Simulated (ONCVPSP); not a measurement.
# Before and after: ONCV potential for Th (Z = 90)

- Element: Th
- Generator: ONCVPSP 4.0.1
- Type: optimised norm-conserving Vanderbilt (ONCV)
- Functional: PBE
- Relativity: scalar-relativistic
- Frozen core: [Xe] 4f14 5d10
- Valence charge: 12
- Reference configuration: 6s2 6p6 6d2 7s2
- Partial waves: 6s+7s: rc 2.45 bohr, ncon 4, nbas 7, qcut 4 1/bohr, 3 projectors, debl 3 Ha; 6p: rc 2.75 bohr, ncon 3, nbas 8, qcut 4.6 1/bohr, 2 projectors, debl 0.8 Ha; 6d: rc 4.00 bohr, ncon 4, nbas 9, qcut 4.5 1/bohr, 3 projectors, debl 3 Ha; f scattering state at 0.07 Ha: rc 3.30 bohr, ncon 4, nbas 7, qcut 3.3 1/bohr, 1 projector
- Local potential: polynomial inside 1.65 bohr (lpopt 5, dvloc0 0 Ha)
- Core correction: Teter function, fcfact 2.75, rcfact 1.5

In the p channel the program set the typed energies aside and used -0.857, 0.250 Ha. In the f channel the program set the typed energies aside and used -0.140 Ha.

Change: p: qcut 6.4.

Cutoffs: the cutoffs (Ha) at which the residual kinetic energy of the hardest occupied pseudo-wave falls to 1 and 0.1 mHa per electron; they do not see the model core or the augmentation charge, which bear on the density cutoff. Errors are all-electron minus pseudo energies relative to the spin-unpolarised reference configuration.

Q: How do hardness, ghosts and transferability respond?

A: The potential gets harder (7.0 Ha and 16 Ha → 11 Ha and 16 Ha); of the 4 tests that both files solve, the error grows in 2 and shrinks in 0 by more than 15 % and 0.3 meV (median size 10.5 → 12.8 meV); neither file shows a bound ghost. The waves are optimised to have the least kinetic energy above qcut, so the cutoff follows it (qcut²/2 in Ha).

```csv
quantity,base,changed
"cutoff, loose",7.0 Ha,11 Ha
"cutoff, tight",16 Ha,16 Ha
loose cutoff by channel,"s 7.0 Ha, p 4.2 Ha, d 4.7 Ha","s 7.0 Ha, p 11 Ha, d 4.7 Ha"
bound ghosts,none,none
GHOST(+) flags under 300 eV,"p at 63.1 eV, s at 104.0 eV, d at 197.6 eV","p at 87.8 eV, s at 104.0 eV, d at 197.6 eV"
"error for 6s2 6p6 6d2 7s1, meV [ΔE 6.89 eV]",-4.6,-4.9
"error for 6s2 6p6 6d2 7s0, meV [ΔE 19.07 eV]",-19,-21
"error for 6s2 6p6 6d1 7s0, meV [ΔE 37.89 eV]",-16,-22
"error for 6s2 6p6 6d2 7s1 7p1, meV [ΔE 3.26 eV]",-2.1,-2.7
s: phases at 2.49 bohr within 0.05 rad from the reference energy up to (Ha; the scan ends near 5),3.8,3.8
p: phases at 2.78 bohr within 0.05 rad from the reference energy up to (Ha; the scan ends near 5),2.1,2.9
d: phases at 4.06 bohr within 0.05 rad from the reference energy up to (Ha; the scan ends near 5),0.4,0.4
f: phases at 3.35 bohr within 0.05 rad from the reference energy up to (Ha; the scan ends near 5),0.0,0.0
"rms error of d²Exc/dni dnj with the model core, mHa",0.77,0.79
```

Base: The cutoffs count occupied waves only; projector 1 of the f channel, the hardest unoccupied one, needs 19 Ha at the loose tolerance.

Time and hardware: of two timed runs behind this, the shorter took 6.6 s of wall time and the longer 6.7 s, on one thread (processor not recorded).
